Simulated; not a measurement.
Results of a calculation; reference values are marked as such.
Question: The mean radii <r> (bohr) of the occupied orbitals of an atom or ion are listed with their occupations. Level of theory: scalar-relativistic Kohn-Sham, PBE, spin-unpolarised, spherical densities, finite nucleus; Fermi nuclear charge, rms radius of each element as measured or else 0.836 A^(1/3) + 0.57 fm (a radial shooting solver on a logarithmic mesh with Libxc functionals).

orbital  occ.      <r>
1s          2  0.01143
2s          2  0.04791
2p          6  0.04634
3s          2   0.1241
3p          6   0.1311
3d         10   0.1201
4s          2   0.2653
4p          6   0.2908
4d         10   0.2998
4f         14   0.2871
5s          2   0.5243
5p          6   0.5869
5d         10   0.6466
6s          1   0.9459
5f          1   0.7203

Name the element and its charge.

Answer: Z = 103, lawrencium, charge +23: Lr23+ in [Xe] 4f14 5d10 5f1 6s1. The 1s radius gives Z: for a bare nucleus <r> = (2 gamma + 1)/(2Z) with gamma = sqrt(1 - (Z/c)^2), 0.01126 bohr for Z = 103, and screening makes it slightly larger (0.01143 here). The occupations add up to 80, and the charge is Z minus that.

The run behind this needed 0.18 s on one thread (processor not recorded).
